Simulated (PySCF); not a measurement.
# Fine-structure interval along the 9-electron series

Calculated with PySCF 2.14 and a two-component X2C-1e Hamiltonian (Gaussian nucleus, no Breit or QED terms), each ion in its own even-tempered basis scaled to its charge; GMP2 freezes nothing and drops the highest virtual spinors. Values in cm⁻¹.

```json
{"ion": "Fr⁷⁸⁺", "configuration": "[He] 2s2 2p5", "GHF (screened spin-orbit)": "24235000", "GMP2 (screened spin-orbit)": "24237000", "GHF (bare spin-orbit)": "24913000"}
{"ion": "Ac⁸⁰⁺", "configuration": "[He] 2s2 2p5", "GHF (screened spin-orbit)": "27054000", "GMP2 (screened spin-orbit)": "27056000", "GHF (bare spin-orbit)": "27802000"}
```

**Question.** Fill in the row of Ra⁷⁹⁺.

**Answer.** configuration: [He] 2s2 2p5; GHF (screened spin-orbit): 25610000; GMP2 (screened spin-orbit): 25613000; GHF (bare spin-orbit): 26323000.
